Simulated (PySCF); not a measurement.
**How methods differ on the ionisation energy of Am⁷⁷⁺**

Am⁷⁷⁺ [Ar] (1S) → Am⁷⁸⁺ [Ne] 3s2 3p5 (2P), as a difference of total energies. All numbers are calculated (PySCF 2.14, scalar relativity by spin-free X2C-1e, in an even-tempered Gaussian basis (16 s from 27 bohr⁻², ratio 2.5; 13 p from 36 bohr⁻², ratio 2.5; 4 d from 140 bohr⁻², ratio 2.7; 4 f from 210 bohr⁻², ratio 2.7)). Correlated levels: outer shells: 1s2 frozen; virtual orbitals above 40 to 60 times the deepest correlated orbital energy dropped. The calculations carry no spin-orbit coupling.

| method | ionisation energy (eV) |
| --- | --- |
| UHF | 10845.2 |
| LDA | 10844.2 |
| PBE | 10845.9 |
| PBE0 | 10846.3 |
| r2SCAN | 10848.1 |
| PBEsol | 10844.7 |
| r2SCAN0 | 10847.8 |
| MP2 (outer shells) | 10846.5 |
| SCS-MP2 (outer shells) | 10846.3 |

A first-order spin-orbit estimate (lowest level to lowest level, LS coupling) adds -350.6 eV.

Breit and QED terms and the two-electron picture change are absent.

For comparison: 10490 ± 120 eV (theoretical estimate listed by NIST; NIST Atomic Spectra Database, ionization energies).
